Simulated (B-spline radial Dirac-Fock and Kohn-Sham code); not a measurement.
**Form factor and incoherent scattering function of P³⁺**

System: the P³⁺ ion, 1s2 2s2 2p6 3s1 3p1 (an excited configuration).

The run's input, task.json:

```json
{"items": [{
  "Z": 15,
  "q": 3,
  "cfg": [[1, 0, 2], [2, 0, 2], [2, 1, 6], [3, 0, 1], [3, 1, 1]],
  "A": 31,
  "rrms": 3.1889,
  "do": ["scatter"],
  "s": [0.0, 0.05, 0.1, 0.15, 0.2, 0.25, 0.3, 0.35, 0.4, 0.45, 0.5, 0.6, 0.7, 0.8, 0.9, 1.0, 1.1, 1.2, 1.4, 1.6, 1.8, 2.0, 2.5, 3.0, 3.5, 4.0, 5.0, 6.0],
  "pz": [0, 0.1, 0.2, 0.3, 0.4, 0.5, 0.6, 0.8, 1.0, 1.2, 1.4, 1.6, 1.8, 2.0, 2.5, 3.0, 4.0, 5.0, 7.0, 10.0, 15.0, 20.0, 30.0, 40.0, 60.0, 100.0],
  "hv_scatter": [1000, 8047.8, 17479.3, 20000, 50000, 200000, 500000, 1000000]
}]}
```

Command: `python xray_run.py task.json out`

These are calculated numbers from a radial B-spline solver; the model is configuration-average Dirac-Fock orbitals. f₀ is the Fourier transform of the spherical electron density, S the Waller-Hartree incoherent function, and s = sin θ/λ. The electron scattering factor follows from the Mott-Bethe formula f_e = 0.023934 Å⁻¹·(Z − f₀)/s².

| s (Å⁻¹) | f₀ | S | f_e (Å) |
| --- | --- | --- | --- |
| 0 | 12.000 | 0.000 | – |
| 0.05 | 11.828 | 0.263 | 30.363 |
| 0.1 | 11.360 | 0.920 | 8.712 |
| 0.15 | 10.708 | 1.697 | 4.566 |
| 0.2 | 9.994 | 2.402 | 2.995 |
| 0.25 | 9.307 | 2.993 | 2.180 |
| 0.3 | 8.686 | 3.511 | 1.679 |
| 0.35 | 8.131 | 4.003 | 1.342 |
| 0.4 | 7.625 | 4.491 | 1.103 |
| 0.45 | 7.150 | 4.977 | 0.928 |
| 0.5 | 6.694 | 5.454 | 0.795 |
| 0.6 | 5.815 | 6.357 | 0.611 |
| 0.7 | 4.994 | 7.162 | 0.489 |
| 0.8 | 4.258 | 7.853 | 0.402 |
| 0.9 | 3.627 | 8.431 | 0.336 |
| 1 | 3.106 | 8.903 | 0.285 |
| 1.1 | 2.687 | 9.284 | 0.244 |
| 1.2 | 2.357 | 9.591 | 0.210 |
| 1.4 | 1.901 | 10.041 | 0.160 |
| 1.6 | 1.626 | 10.354 | 0.125 |
| 1.8 | 1.453 | 10.592 | 0.100 |
| 2 | 1.334 | 10.788 | 0.082 |
| 2.5 | 1.122 | 11.174 | 0.053 |
| 3 | 0.942 | 11.453 | 0.037 |
| 3.5 | 0.776 | 11.647 | 0.028 |
| 4 | 0.631 | 11.775 | 0.021 |
| 5 | 0.410 | 11.909 | 0.014 |
| 6 | 0.267 | 11.962 | 0.010 |

f₀ starts at the number of electrons, 12, and has fallen to half at s ≈ 0.58 Å⁻¹. The sum of ⟨r²⟩ over the electrons is 9.535 bohr². For an ion f_e diverges as s goes to zero, because of the net charge.
